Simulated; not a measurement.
Correlation energies from several functionals, in hartree. Species: Yb [Xe] 4f14 6s2; Rf3+ [Rn] 5f14 7s1; I2+ [Kr] 4d10 5s2 5p3; Pb3+ [Xe] 4f14 5d10 6s1; At78+ [He] 2s2 2p3. All-electron calculation, non-relativistic Kohn-Sham, exchange-only LDA, spin-polarised, spherical densities, point nucleus. Program: a radial shooting solver on a logarithmic mesh with Libxc functionals. Every spin shell is full or empty, so the densities are truly spherical. Functionals are evaluated on that one density, not self-consistently.

| functional | Yb | Rf3+ | I2+ | Pb3+ | At78+ |
|---|---|---|---|---|---|
| PW92 | -7.1067 | -11.071 | -4.9514 | -8.4069 | -0.94703 |
| VWN5 | -7.1363 | -11.114 | -4.9734 | -8.4413 | -0.94899 |
| PZ | -7.1103 | -11.085 | -4.9481 | -8.4137 | -0.93063 |
| P86 | -4.6498 | -7.4530 | -3.1304 | -5.5507 | -0.66172 |
| PW91 | -4.4314 | -7.1288 | -2.9849 | -5.3086 | -0.32102 |
| AM05 | -6.6734 | -10.494 | -4.6194 | -7.9300 | -0.84979 |
| OP (B88) | -3.6456 | -5.5963 | -2.5254 | -4.2816 | -0.30159 |
| revTPSS | -4.1643 | -6.7020 | -2.7917 | -4.9811 | -0.24052 |
| B95 | -5.1126 | -8.3666 | -3.3817 | -6.1586 | -0.44634 |

Timing: 5 timed runs behind this needed 0.05 to 0.24 s of wall time each (median 0.21 s), on one thread (processor not recorded).
